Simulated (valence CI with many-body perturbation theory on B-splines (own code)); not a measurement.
## Energy levels of Mt⁹⁶⁺

Method: valence CI with perturbative core correlation (CI+MBPT): three valence electrons over a frozen Dirac-Fock core [Ne], a basis of 11 s, 11 p, 9 d, 7 f, 5 g, 2 h, 1 i functions for each j, with the one-electron correlation potential Σ1 (screened to all orders), the two-electron term Σ2, the three-electron term Σ3, Breit, model QED; selected single and double excitations, second order for the rest (own B-spline code, finite nucleus).

The last digits are not significant, and no measured levels were compared; by estimate large intervals hold to a few tenths of a per cent, small ones and those within an open d or f shell to about a per cent.

Levels 46 to 70 of 70, with energies above the lowest level, (3s^2 3p1/2) J=1/2. "Leading %" is the weight of the configuration and term that name the level; weights of strongly mixed levels are sums over their largest components and can fall short. In the jj column 3d3/2^4 stands for four electrons in 3d with j = 3/2. Lifetimes count E1, E2, E3, M1 and M2 decay at the calculated energies, and are blank where another channel may lead or the interval is too uncertain; long ones can be off by a factor of two.

| No. | Configuration | Term | J | E (× 10³ cm⁻¹) | Leading % | Lifetime | g | Leading jj |
| --- | --- | --- | --- | --- | --- | --- | --- | --- |
| 46 | 3s3p3d | ⁴D° | 7/2 | 51035 | 51 | 177 fs | 1.265 | 3s 3p3/2 3d5/2 (100 %) |
| 47 | 3s3p3d | ²D° | 3/2 | 51113 | 45 | 64.9 fs | 1.114 | 3s 3p3/2 3d5/2 (99 %) |
| 48 | 3s3p3d | ²F° | 7/2 | 51317 | 70 | 7.49 fs | 1.173 | 3s 3p3/2 3d5/2 (100 %) |
| 49 | 3s3p3d | ²P° | 1/2 | 51407 | 82 | 181 fs | 0.750 | 3s 3p3/2 3d5/2 (99 %) |
| 50 | 3s3p3d | ²P° | 3/2 | 51559 | 71 | 7.45 fs | 1.279 | 3s 3p3/2 3d5/2 (100 %) |
| 51 | 3s3p3d | ²D° | 5/2 | 51581 | 61 | 7.83 fs | 1.104 | 3s 3p3/2 3d5/2 (99 %) |
| 52 | 3p3d² | ⁴G° | 5/2 | 52200 | 49 | 39.6 fs | 0.730 | 3p1/2 3d3/2^2 (100 %) |
| 53 | 3p3d² | ²P° | 1/2 | 52825 | 51 | 12.0 fs | 0.616 | 3p1/2 3d3/2^2 (100 %) |
| 54 | 3p3d² | ²D° | 3/2 | 52851 | 43 | 6.11 fs | 0.785 | 3p1/2 3d3/2^2 (100 %) |
| 55 | 3p²3d | ⁴D | 7/2 | 53470 | 47 | 13.8 fs | 1.274 | 3p1/2 3p3/2 3d5/2 (92 %) |
| 56 | 3p²3d | ²G | 9/2 | 53509 | 53 | 37.2 fs | 1.146 | 3p1/2 3p3/2 3d5/2 (80 %) |
| 57 | 3p²3d | ²P | 3/2 | 53615 | 50 | 17.1 fs | 1.297 | 3p1/2 3p3/2 3d5/2 (89 %) |
| 58 | 3p²3d | ²D | 5/2 | 53634 | 37 | 28.7 fs | 1.105 | 3p1/2 3p3/2 3d5/2 (79 %) |
| 59 | 3s3d² | ⁴F | 7/2 | 53722 | 37 | 21.5 fs | 1.159 | 3p1/2 3p3/2 3d5/2 (50 %) |
| 60 | 3p²3d | ⁴P | 5/2 | 53829 | 41 | 12.7 fs | 1.253 | 3p1/2 3p3/2 3d5/2 (87 %) |
| 61 | 3s3d² | ⁴F | 5/2 | 53923 | 56 | 9.98 fs | 1.104 | 3s 3d3/2 3d5/2 (92 %) |
| 62 | 3p²3d | ²P | 1/2 | 53928 | 36 | 57.3 fs | 1.240 | 3p1/2 3p3/2 3d5/2 (70 %) |
| 63 | 3p²3d | ²D | 3/2 | 54012 | 44 | 14.9 fs | 0.942 | 3p1/2 3p3/2 3d5/2 (81 %) |
| 64 | 3s3d² | ⁴P | 3/2 | 54016 | 81 | 10.9 fs | 1.503 | 3s 3d3/2 3d5/2 (99 %) |
| 65 | 3s3d² | ⁴F | 7/2 | 54031 | 36 | 9.90 fs | 1.070 | 3s 3d3/2 3d5/2 (66 %) |
| 66 | 3s3d² | ²G | 9/2 | 54203 | 60 | 6.57 fs | 1.139 | 3s 3d3/2 3d5/2 (80 %) |
| 67 | 3s3d² | ²G | 7/2 | 54302 | 50 | 6.81 fs | 0.999 | 3s 3d3/2 3d5/2 (76 %) |
| 68 | 3s3d² | ²F | 5/2 | 54306 | 39 | 5.93 fs | 1.123 | 3s 3d3/2 3d5/2 (74 %) |
| 69 | 3s3d² | ²P | 3/2 | 54421 | 35 | 5.86 fs | 1.077 | 3s 3d3/2 3d5/2 (71 %) |
| 70 | 3s3d² | ²P | 1/2 | 54532 | 46 | 5.56 fs | 1.255 | 3s 3d3/2 3d5/2 (70 %) |

Where two levels of one J and parity lie close, their mixing, g and order are uncertain.

The run behind this took 1.7 min of wall time on one thread of Arm Neoverse V1. The host was shared with other jobs, which can slow a run.
